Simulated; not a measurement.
Gas-phase electronic energies from the program, PBE0-D4/def2-TZVP geometries. CCSD(T)/CBS is the MP2 limit (def2-TZVPP, def2-QZVPP) plus CCSD(T) − MP2 in def2-TZVPP, frozen cores. This one scheme is used for every species. DFT in def2-TZVPP. Scalar relativity is left out up to krypton. Each species was taken in one conformer, which may not be the lowest.

Reaction (substitution at a C–Si bond): `O=C[SiH2][Zn][OH]` + `C#CO` → `C#COC=O` + `[OH][Zn][SiH3]`

```json
{"level": "PBE-D4", "ΔE (kJ/mol)": "-33.3", "difference from CCSD(T)/CBS": "-7.0"}
{"level": "r2SCAN-D4", "ΔE (kJ/mol)": "-38.4", "difference from CCSD(T)/CBS": "-12.1"}
{"level": "PBE0-D4", "ΔE (kJ/mol)": "-31.2", "difference from CCSD(T)/CBS": "-4.9"}
{"level": "ωB97M-V", "ΔE (kJ/mol)": "-28.7", "difference from CCSD(T)/CBS": "-2.4"}
{"level": "B2PLYP", "ΔE (kJ/mol)": "-34.2", "difference from CCSD(T)/CBS": "-7.9"}
{"level": "PBE", "ΔE (kJ/mol)": "-34.5", "difference from CCSD(T)/CBS": "-8.2"}
{"level": "CCSD/def2-TZVPP", "ΔE (kJ/mol)": "-28.8", "difference from CCSD(T)/CBS": "-2.5"}
{"level": "HF/def2-QZVPP", "ΔE (kJ/mol)": "-32.9", "difference from CCSD(T)/CBS": "-6.6"}
{"level": "SCS-MP2/def2-QZVPP", "ΔE (kJ/mol)": "-30.3", "difference from CCSD(T)/CBS": "-4.0"}
{"level": "MP2/CBS(def2)", "ΔE (kJ/mol)": "-30.1", "difference from CCSD(T)/CBS": "-3.8"}
{"level": "CCSD(T)/CBS", "ΔE (kJ/mol)": "-26.3", "difference from CCSD(T)/CBS": "0"}
```

Largest T1 diagnostic among the species: 0.017.

CCSD(T)/CBS has its own doubt, a few kJ/mol, so smaller differences from it don't rank the levels.

Wall times of runs on species here (5 to 9 atoms): PBE-D4/def2-TZVPP single point (4 runs), 0.5 to 4 s each; r2SCAN-D4/def2-TZVPP single point (4 runs), 1 to 7 s each; wB97M-V/def2-TZVPP single point (4 runs), 1.7 to 16 s each; PBE0-D4/def2-TZVP vibrational analysis (2 runs), 10 s to 2.5 min each. They ran on 2 to 4 threads of various AMD EPYC and Arm Neoverse processors (where recorded). Some hosts were shared, so the times are rough. The program was a development build.
